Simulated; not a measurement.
System: C₄H₁₃NSi, charge 0, multiplicity 1. 
Geometry from a B3LYP-D3(BJ)/def2-TZVP optimisation:
SMILES: CC(C)(N[SiH3])C
```xyz
19

C     -1.4149    -0.4930     1.1994
C     -0.8077    -0.0181    -0.1297
C     -1.7946     0.9058    -0.8489
C     -0.4991    -1.2266    -1.0159
N      0.4354     0.7313     0.1087
Si     2.0235     0.1027     0.3213
H     -1.6347     0.3606     1.8442
H     -0.7170    -1.1444     1.7278
H     -2.3443    -1.0440     1.0380
H     -1.3785     1.2406    -1.7997
H     -2.0083     1.7885    -0.2407
H     -2.7407     0.3960    -1.0400
H     -0.0580    -0.9108    -1.9619
H      0.1944    -1.9144    -0.5258
H     -1.4133    -1.7820    -1.2276
H      0.2623     1.6300     0.5346
H      2.5748    -0.4575    -0.9359
H      2.1304    -0.9778     1.3411
H      2.8539     1.2493     0.7579
```

Basis-set convergence of Hartree-Fock and CCSD(T) correlation energies (hartree) with the program. Correlated levels leave the core frozen unless marked. No spin-orbit coupling. Non-relativistic.

```
basis        functions       E(HF)  E(corr, CCSD(T))
-----------  ---------  ----------  ----------------
cc-pV(D+d)Z        158  -502.45761          -0.97351
cc-pV(T+d)Z        371           ?                 ?
```

Q: Some entries are withheld; supply them.

A: 
- cc-pV(T+d)Z, E(HF): -502.53476
- cc-pV(T+d)Z, E(corr, CCSD(T)): -1.16916
